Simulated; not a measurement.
A set of 12 reactions (ligand exchange), with CCSD(T)/CBS values in kJ/mol:

| reaction | ΔE |
| --- | --- |
| `CB(C)[SiH2]N` + CH₃NH₂ → `CNB(C)C` + `N[SiH3]` | -167.7 |
| `OB[CH2][AlH2]` + `OCS` → `OBSCO` + `[CH3][AlH2]` | -55.4 |
| `[AlH2]/[N]=C\[SeH]` + `C[Si](O)(F)F` → `C[Si](F)(F)[O][AlH2]` + `N=C[SeH]` | -68.4 |
| `[SiH3][SiH2][SeH]` + `[F][AlH][SH]` → `[F][AlH][S][SiH3]` + `[SiH3][SeH]` | -55.5 |
| `C[Si](O)(O)O` + `O[SiH2]F` → `O[Si](O)(O)O[SiH2]F` + CH₄ | -134.0 |
| `BN(CC)[SiH2]Cl` + `FC1N[SiH2]1` → `BN1[SiH2]C1F` + `CCN[SiH2]Cl` | 5.3 |
| `CS[SiH2][GeH3]` + CH₃OH → `CO[SiH2][GeH3]` + CH₃SH | -23.5 |
| `C=C[SiH2]B(O)Cl` + `O[SiH3]` → `OB(Cl)O[SiH3]` + `C=C[SiH3]` | -149.6 |
| `B[SiH2]Br` + `C[SiH](S)Cl` → `BS[SiH](C)Cl` + `[SiH3]Br` | -114.0 |
| `CBCBO` + `N#CO` → `N#COBO` + `CBC` | -108.9 |
| `O[B](F)[GeH3]` + `S[SiH2]Cl` → `Cl[SiH2][S][GeH3]` + `OBF` | -62.6 |
| `[SiH3][Si]1([SiH3])BC1` + `[SiH3]P` → `[SiH3]P[SiH3]` + `[SiH3][SiH]1BC1` | -12.5 |

Gas-phase electronic energies from the program, PBE0-D4/def2-TZVP geometries. CCSD(T)/CBS adds triple-zeta CCSD(T) − MP2 to the extrapolated MP2 energy (def2 sets, frozen cores). This one scheme is used for every species. DFT in def2-TZVPP. B3LYP here is the variant with VWN-RPA as its local correlation; programs differ in this. For Br, Ge, Se outer-core shells are correlated without core-valence functions, which leaves a few kJ/mol of doubt a bond. Scalar relativity is left out up to krypton. One conformer a species, not always the lowest.

Problem. Give the mean, mean absolute and largest difference (level minus CCSD(T)/CBS, kJ/mol) for: r2SCAN-D4, B3LYP-D4, ωB97X-V, ωB97M-V, B2PLYP, PBE0, B3LYP, HF/def2-TZVPP, CCSD/def2-TZVPP, CCSD(T)/def2-TZVPP, HF/def2-QZVPP, SCS-MP2/def2-QZVPP, HF/CBS(def2), MP2/CBS(def2). (Best estimate.)

Solution. The calculation gave: 
```tsv
level	mean	mean absolute	largest
r2SCAN-D4	0.9	3.0	10.2
B3LYP-D4	-0.7	3.3	7.2
ωB97X-V	0.5	1.9	4.1
ωB97M-V	-0.9	2.1	-4.7
B2PLYP	-2.3	3.5	-7.3
PBE0	4.4	5.4	10.2
B3LYP	-0.7	5.1	-8.9
HF/def2-TZVPP	-10.8	13.0	-32.9
CCSD/def2-TZVPP	-1.4	3.4	-7.1
CCSD(T)/def2-TZVPP	-0.4	1.5	-3.8
HF/def2-QZVPP	-11.4	13.8	-33.8
SCS-MP2/def2-QZVPP	-4.3	4.3	-7.6
HF/CBS(def2)	-11.5	13.9	-33.9
MP2/CBS(def2)	-2.8	4.3	-9.3
```

The largest T1 diagnostic in the set is 0.015, for `[SiH3][Si]1([SiH3])BC1` (customary mark 0.02).

CCSD(T)/CBS is a level of theory with its own doubt, and the functionals carry their triple-zeta basis error, so these figures describe this set and don't rank the functionals.

Wall-clock times of runs on species here (4 to 15 atoms): PBE0-D4/def2-TZVPP single point (48 runs), 0.25 to 20 s each on 2 to 4 threads, plus one NVIDIA H100 GPU for 2 of the runs; B97M-V/def2-TZVPP single point (41 runs), 0.9 to 16 s each on 2 to 4 threads, plus one NVIDIA H100 GPU for one of the runs; PBE0-D4/def2-TZVP relaxation (48 runs), 0.85 s to 3.6 min each on 2 to 4 threads, plus one NVIDIA H100 GPU for 2 of the runs; PBE0-D4/def2-TZVP vibrational analysis (40 runs), 1.7 s to 3.6 min each on 2 to 4 threads. They ran on various AMD EPYC, Arm Neoverse and Intel Xeon processors (where recorded). Some hosts and some GPUs were shared, and the program was a development build.
